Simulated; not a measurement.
Q: Charge is removed step by step from the 6d down level of Mc, starting from [Rn] 5f14 6d(up 5, down 5) 7s2 7p3. Level of theory: scalar-relativistic Kohn-Sham, PBE, spin-polarised, spherical densities, finite nucleus; open shells are filled with parallel spins first (spin-orbit coupling, left out, can overturn this in heavy ions); Fermi nuclear charge, rms radius 6.1 fm (estimated from 0.836 A^(1/3) + 0.57 fm) (a radial shooting solver on a logarithmic mesh with Libxc functionals). At the starting occupation the eigenvalue is -21.321 eV. Estimate the energy to remove one whole electron from this level, the eigenvalue at the end, and how far E(n) bends from a straight line.

A: Delta-SCF 26.579 eV; final eigenvalue -32.113 eV; the deviation from the straight line is -1.350 eV at 0.5 electron removed, the largest on the grid computed. Slater's transition state (half an electron removed) gives 26.526 eV. Integrating minus the eigenvalue over the occupation (Janak's theorem) gives 26.590 eV. In this scalar-relativistic scheme the density is built from large components alone, so the theorem holds only approximately. The mean slope of the eigenvalue, de/dn, is 10.8 eV per electron.

Cost: 11 timed runs behind this took 0.37 s of wall time each, on one thread (processor not recorded).
